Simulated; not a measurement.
Reactions of C$_{2}$H$_{6}$ClFGe, SMILES `F[CH]([GeH3])CCl`.

Gas-phase electronic energies from the program, PBE0-D4/def2-TZVP geometries. CBS: MP2 limit from def2 TZ/QZ plus the TZ coupled-cluster correction, frozen cores. This one scheme is used for every species, atoms too. DFT in def2-TZVPP. No spin–orbit coupling; open shells (•) take unrestricted orbitals. Spin–orbit coupling would lower the free atoms: a little for C, Cl, F; clearly for Ge. def2 core potentials past Kr. For Ge, Te outer-core shells are correlated without core-valence functions, so the limit isn't a true one: a few kJ/mol of doubt a bond, and 10 to 20 or more in all where bonds break to atoms. Scalar relativity is left out up to krypton. One conformer a species, not always the lowest.

| reaction | PBE-D4 (kJ/mol) | ωB97X-V (kJ/mol) |
| --- | --- | --- |
| `F[CH]([GeH3])CCl` → `[CH3][Ge]([CH3])([F])[Cl]` | -344 | -356 |
| `F[CH]([GeH3])CCl` + `[CH3][Al]([OH])[F]` → `[CH3][Al]([F])[O][GeH3]` + `FCCCl` | -53 | -68 |
| `F[CH]([GeH3])CCl` + H₂ → `CCl` + `F[CH2][GeH3]` | -41 | -46 |
| `F[CH]([GeH3])CCl` + `[SiH3]N[SiH3]` → `[SiH3][N]([SiH3])[GeH3]` + `FCCCl` | -34 | -43 |
| `F[CH]([GeH3])CCl` → `FC[CH](Cl)[GeH3]` | -6 | -8 |
| `F[CH]([GeH3])CCl` → 2 C• + Cl• + F• + Ge• + 6 H• | 3719 | 3672 |
| `F[CH]([GeH3])CCl` → `C[CH](Cl)[GeH2][F]` | -147 | -154 |
| `F[CH]([GeH3])CCl` + H–F → `FC[CH](F)[GeH3]` + HCl | 19 | 13 |
| `F[CH]([GeH3])CCl` + H₂Te → `[GeH3][TeH]` + `FCCCl` | -93 | -93 |
| `F[CH]([GeH3])CCl` + `O[SiH2][SiH3]` → `O[SiH2][SiH2]CCl` + `F[CH2][GeH3]` | -13 | -12 |

Question: Give the CCSD(T)/CBS values in the same order. (Estimate.)

Answer: Computed: -363, -63, -42, -45, -11, 3663, -160, 26, -95, -12 kJ/mol.

Largest T1 diagnostic: 0.012, for `O[SiH2][SiH3]`.

Wall times of runs on species here (2 to 13 atoms): PBE-D4/def2-TZVPP single point (19 runs), 0.1 to 4.9 s each; PBE0-D4/def2-TZVP vibrational analysis (12 runs), 0.15 s to 4 min each. They ran on 2 to 4 threads of various AMD EPYC and Arm Neoverse processors (where recorded). Some hosts were shared with other jobs. The program was a development build.
